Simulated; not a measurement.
A set of 12 reactions (ligand exchange), with CCSD(T)/CBS values in kJ/mol:

| reaction | ΔE |
| --- | --- |
| `O[SiH2]C#C[SiH3]` + `[OH][GeH2][O][SiH3]` → `[SiH3][O][GeH2][O][SiH3]` + `C#C[SiH2]O` | -64.8 |
| `B/C=C/O[SiH3]` + `[OH][Sn][O][SiH3]` → `[SiH3][O][Sn][O][SiH3]` + `B/C=C/O` | -32.6 |
| `[F][Zn][CH]1CO1` + CH₃OH → `C[O][Zn][F]` + `C1CO1` | -42.3 |
| `O[Si]O[SiH3]` + H–F → `O[Si]F` + `O[SiH3]` | -22.3 |
| `C[BH][GaH2]` + `O[SiH2][SiH3]` → `CBO[SiH2][SiH3]` + `[GaH3]` | -153.0 |
| `C[SiH](O)[SnH3]` + NH₃ → `C[SiH](N)O` + `[SnH4]` | -45.0 |
| `C[O][Al]([OH])[Cl]` + HBr → `[OH][Al]([Cl])[Br]` + CH₃OH | -28.0 |
| `[OH][Ti]([F])([Cl])[SeH]` + `C[SeH]` → `C[Se][Ti]([OH])([F])[Cl]` + H₂Se | -5.9 |
| `OBN([SiH3])[SiH3]` + `OCO` → `OCO[SiH3]` + `OBN[SiH3]` | -25.1 |
| `[OH][Al]([OH])[O][SiH3]` + NH₃ → `[NH2][Al]([OH])[OH]` + `O[SiH3]` | 73.1 |
| `N[SiH](F)[SiH2]O` + `C=C[SiH](O)O` → `C=C[SiH](O)O[SiH2]O` + `N[SiH2]F` | -150.9 |
| `C=CCOB(O)O` + `FC(F)(F)S` → `OB(O)SC(F)(F)F` + `C=CCO` | 63.2 |

Computed with an electronic-structure code on PBE0-D4/def2-TZVP structures; ΔE is electronic, products minus reactants. CCSD(T)/CBS adds triple-zeta CCSD(T) − MP2 to the extrapolated MP2 energy (def2 sets, frozen cores). This one scheme is used for every species. Double bonds are as drawn, so ΔE can hold a change between cis and trans. Functionals use def2-TZVPP. B3LYP here is the variant with VWN-RPA as its local correlation; programs differ in this. Elements past krypton have def2 core potentials. For Br, Ga, Ge, Se, Sn, Ti outer-core shells are correlated without core-valence functions, which leaves a few kJ/mol of doubt a bond. Scalar relativity is left out up to krypton. Each species was taken in one conformer, which may not be the lowest.

**Question.** Give the mean, mean absolute and largest difference (level minus CCSD(T)/CBS, kJ/mol) for: r2SCAN-D4, PBE0-D4, B3LYP-D4, ωB97X-V, ωB97M-V, r2SCAN, PBE0, HF/def2-TZVPP, MP2/def2-TZVPP, CCSD/def2-TZVPP, HF/def2-QZVPP, SCS-MP2/def2-QZVPP, MP2/CBS(def2), CCSD/CBS(def2). (Estimate.)

**Answer.** The calculation gave: 
```tsv
level	mean	mean absolute	largest
r2SCAN-D4	0.2	3.6	7.2
PBE0-D4	2.6	5.4	18.8
B3LYP-D4	-0.2	3.2	-8.0
ωB97X-V	-1.0	3.5	-7.8
ωB97M-V	-1.4	3.8	-9.6
r2SCAN	0.3	4.0	8.4
PBE0	2.9	6.7	21.4
HF/def2-TZVPP	-6.9	13.9	-24.4
MP2/def2-TZVPP	-1.0	3.2	-8.2
CCSD/def2-TZVPP	-0.6	3.6	-9.7
HF/def2-QZVPP	-7.6	15.1	-24.9
SCS-MP2/def2-QZVPP	-2.1	3.7	-10.2
MP2/CBS(def2)	-1.1	2.0	-7.0
CCSD/CBS(def2)	-0.6	2.0	4.5
```

The largest T1 diagnostic in the set is 0.023, for `[OH][Ti]([F])([Cl])[SeH]` (customary mark 0.02).

CCSD(T)/CBS is a level of theory with its own doubt, and the functionals carry their triple-zeta basis error, so these figures describe this set and don't rank the functionals.

Wall times of runs on species here (2 to 15 atoms): PBE0-D4/def2-TZVPP single point (45 runs), 0.15 to 9.6 s each on 2 to 8 threads, plus one NVIDIA H100 GPU for 5 of the runs; B97M-V/def2-TZVPP single point (33 runs), 0.45 to 49 s each on 2 to 8 threads, plus one NVIDIA H100 GPU for one of the runs; MP2/def2-QZVPP single point (30 runs), 4.1 to 51 s each on 2 to 8 threads, plus one NVIDIA H100 GPU for 6 of the runs; PBE0-D4/def2-TZVP vibrational analysis (32 runs), 1.2 s to 4.1 min each on 2 to 8 threads, plus one NVIDIA H100 GPU for one of the runs. They ran on various AMD EPYC, Arm Neoverse and Intel Xeon processors (where recorded). Some hosts and some GPUs were shared, and the program was a development build.
